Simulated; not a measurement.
Reactions of CH9AlSi3, SMILES `[SiH3][C]1([SiH3])[AlH][SiH2]1`.

Isolated molecules relaxed with PBE0-D4/def2-TZVP; ΔE leaves out vibrations. CCSD(T)/CBS is the MP2 limit (def2-TZVPP, def2-QZVPP) plus CCSD(T) − MP2 in def2-TZVPP, frozen cores. This one scheme is used for every species. For As, Ge outer-core shells are correlated without core-valence functions, which leaves a few kJ/mol of doubt a bond. Scalar relativity is left out up to krypton. One conformer a species, not always the lowest. Close contacts that the SMILES don't draw, and that count in the energies: H···Al 1.88 Å in `[SiH3][C]1([SiH3])[AlH][SiH2]1`; H···Al 1.90 Å in `[SiH3][CH]1[AlH][SiH2]1`.

Order these by ΔE at CCSD(T)/CBS, lowest first. (Estimate.)
A. `[SiH3][C]1([SiH3])[AlH][SiH2]1` + `O[SiH2][GeH3]` → `[SiH3]O[SiH2][GeH3]` + `[SiH3][CH]1[AlH][SiH2]1`
B. `[SiH3][C]1([SiH3])[AlH][SiH2]1` → `C1[SiH2][AlH][SiH2][SiH2]1`
C. `[SiH3][C]1([SiH3])[AlH][SiH2]1` + `CCCl` → `CC([SiH3])Cl` + `[SiH3][CH]1[AlH][SiH2]1`
D. `[SiH3][C]1([SiH3])[AlH][SiH2]1` + `N[AsH2]` → `N[AsH][SiH3]` + `[SiH3][CH]1[AlH][SiH2]1`
E. `[SiH3][C]1([SiH3])[AlH][SiH2]1` → `[SiH3][SiH2][SiH]1[CH2][AlH]1`
F. `[SiH3][C]1([SiH3])[AlH][SiH2]1` + `NBO` → `OBN[SiH3]` + `[SiH3][CH]1[AlH][SiH2]1`
G. `[SiH3][C]1([SiH3])[AlH][SiH2]1` + `CSBO` → `CSBO[SiH3]` + `[SiH3][CH]1[AlH][SiH2]1`
H. `[SiH3][C]1([SiH3])[AlH][SiH2]1` + `OCF` → `FCO[SiH3]` + `[SiH3][CH]1[AlH][SiH2]1`

B (-77.2 kJ/mol), A (-62.5 kJ/mol), G (-47.3 kJ/mol), H (-39.0 kJ/mol), F (-4.4 kJ/mol), D (+16.2 kJ/mol), C (+54.2 kJ/mol), E (+71.3 kJ/mol).

Largest T1 diagnostic: 0.014, for `[SiH3][SiH2][SiH]1[CH2][AlH]1`.

Wall times of runs on species here (6 to 14 atoms): PBE0-D4/def2-TZVPP single point (16 runs), 0.9 to 7 s each; MP2/def2-QZVPP single point (15 runs), 4.3 to 48 s each; PBE0-D4/def2-TZVP relaxation (16 runs), 6.5 s to 2 min each; PBE0-D4/def2-TZVP vibrational analysis (14 runs), 24 s to 5.7 min each. They ran on 2 to 4 threads of various AMD EPYC, Arm Neoverse and Intel Xeon processors (where recorded). Some hosts were shared, and the program was a development build.
